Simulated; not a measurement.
Mulliken charges of `Cl[CH]1[Zn][GeH2]1` from PBE/def2-TZVPP (PBE0-D4/def2-TZVP geometry).

```csv
atom,x (Å),y (Å),z (Å),charge (e)
Cl1,-1.929,-1.041,0.627,-0.100
C2,-0.223,-0.916,0.262,-0.185
Zn3,1.605,-0.698,1.094,0.034
Ge4,0.518,0.899,-0.355,0.126
H5,0.001,-1.653,-0.519,0.152
H6,-0.026,1.968,0.624,-0.014
H7,0.115,1.373,-1.778,-0.014
```

Problem. By hand: the dipole of these point charges (1 e Å = 4.8032 D).

Solution. Σ q r = (0.353, 0.065, -0.181) e Å, of length 0.402 e Å = 1.93 D.

Problem. How does the dipole of the full density compare? (An estimate is asked.)

Solution. The program gave: (0.424, -0.148, 0.117) e Å, 2.23 D; the point charges give 0.87 times that, at 50° from its direction.

Point charges leave out the atoms' own dipoles, such as those of lone pairs, and Mulliken's split depends on the basis, so the two needn't agree.

Wall-clock times of runs on this molecule (7 atoms): PBE0-D4/def2-TZVPP single point, 3.5 s; PBE0-D4/def2-TZVP relaxation, 33 s; PBE0-D4/def2-TZVP vibrational analysis, 1.8 min. They ran on 4 threads (processor not recorded). The program was a development build.
